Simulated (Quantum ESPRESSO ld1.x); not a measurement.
Task: Pa, configuration [Rn] 5f2 6d1 7s2. Method: non-relativistic Kohn-Sham, LDA (Slater exchange, Perdew-Wang correlation), spin-polarised, spherical densities, point nucleus; open shells are filled with parallel spins first; relativity is left out, which matters for an element this heavy; computed with ld1.x of Quantum ESPRESSO 7.5. Some entries of the table are withheld. Estimate them.

orbital,occ.,eigenvalue (eV),<r^2> (bohr^2),r(max) (bohr)
1s down,1,-98133.2,0.0003692,0.011
1s up,1,-98133.2,0.0003692,0.011
2s up,1,-16976.3,0.005675,0.060
2s down,1,-16976.3,0.005675,0.060
2p up,3,-16421.2,0.004167,0.046
2p down,3,-16421.1,0.004167,0.046
3s up,1,-4257.69,0.03428,0.162
3s down,1,-4257.46,0.03428,0.162
3p up,3,-3986.08,0.03128,0.151
3p down,3,-3985.87,0.03128,0.151
3d up,5,-3477.08,0.02369,0.118
3d down,5,-3476.91,0.02369,0.118
4s up,1,-1062.96,0.1551,0.354
4s down,1,-1062.83,0.1551,0.354
4p up,3,-938.296,0.1559,0.351
4p down,3,-938.153,0.1559,0.351
4d up,5,-705.653,0.1554,0.337
4d down,5,-705.492,0.1553,0.337
4f up,7,-383.842,0.1483,0.287
4f down,7,-383.624,0.1482,0.287
5s up,1,-230.658,0.6640,0.733
5s down,1,-229.733,0.6628,0.727
5p up,3,-182.967,0.7281,0.757
5p down,3,-181.984,0.7266,0.751
5d up,5,-100.035,0.9235,0.813
5d down,5,-98.9308,0.9212,0.813
6s up,1,-35.5032,3.290,1.57
6s down,1,-34.3658,3.311,1.57
6p up,3,-22.2006,4.209,(1)
6p down,3,-21.1558,4.256,(2)
5f up,2,-9.1263,2.281,1.04
5f down,0,-7.9127,2.323,1.04
6d up,1,-4.1768,10.37,2.34
7s up,1,-3.6677,(3),4.00
6d down,0,-3.4786,11.31,2.36
7s down,1,-3.3537,(4),4.13

Result: 
(1) 6p up r(max) (bohr): 1.72
(2) 6p down r(max) (bohr): 1.72
(3) 7s up <r^2> (bohr^2): 24.08
(4) 7s down <r^2> (bohr^2): 25.72

The run behind this took 1.2 s (wall time) on one thread (processor not recorded).
